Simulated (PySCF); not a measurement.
L and K shells in [Ti(CH3)2Cl2]

Compound: [Ti(CH3)2Cl2], C₂H₆Cl₂Ti (singlet state).
Numbering: `[CH3:1][Ti:2]([CH3:3])([Cl:4])[Cl:5]`

Structure used (PBE0-D3(BJ)/def2-SVP), in Å, numbered top down from 1:
```xyz
11
C2H6Cl2Ti angstrom
C      1.4860   -0.6644    0.2737
Ti     0.0735    0.7846    0.2261
C     -1.5701   -0.1393   -0.5108
Cl     0.7338    2.2616   -1.2357
Cl    -0.3468    1.4227    2.2750
H      1.1183   -1.4948    0.8997
H      2.4105   -0.2479    0.7072
H      1.6774   -1.0129   -0.7548
H     -2.2712    0.6229   -0.8892
H     -2.0437   -0.7264    0.2929
H     -1.2568   -0.8009   -1.3360
```

Computed, not measured: delta-SCF UKS SCAN, pcX-2 on the ionised atom, pcseg-1 elsewhere, spin-free X2C (PySCF). These are vertical core ionisation energies against the vacuum level, from separate self-consistent calculations with and without the core hole. Spin–orbit coupling isn't in the SCF: each 2p doublet comes from a relaxed spin-free hole plus a matrix of the shell (mean-field spin–orbit coupling and the ground-state 2p splitting), with 2p3/2 averaged over its two sublevels. The splitting includes the ligand field, and 2p3/2 is the mean of two sublevels.

Q: Give the 2p3/2 and 2p1/2 binding energies and the splitting.

A: 
```tsv
atom	environment	2p3/2 (eV)	2p1/2 (eV)	splitting (eV)	mean of the shell (eV)
Cl4/Cl5	chlorine bonded to Ti	205.51	207.16	1.65	206.06
```

Q: What are the 1s binding energies of the same atoms?

A: Cl4/Cl5 2828.10 eV.

Q: Which Kα1 and Kα2 emission energies and wavelengths follow?

A: The photon carries the difference of the 1s-hole and 2p-hole states, both at the ground state's geometry; λ = 12398.42 eV Å/E.

```json
{"atom": "Cl4/Cl5", "Kα1 (eV)": "2622.59", "Kα2 (eV)": "2620.94", "λ(Kα1) (Å)": "4.7275", "λ(Kα2) (Å)": "4.7305"}
```

Q: And the 1s levels of the other atoms?

A: C1/C3 (methyl carbon) 289.90 eV.

Topologically equivalent atoms share the value of their first member; where this conformer doesn't relate them by symmetry, their own values could differ. No level of titanium is listed. Geometry: PBE0-D3(BJ)/def2-SVP; no solvent, vibrations or thermal averaging.

Cost: the PySCF run behind this (11 atoms in its input) took 24 s (wall time) on one thread of Intel Xeon Platinum 8488C, with a peak memory of 0.52 GiB. The host was shared with other jobs.
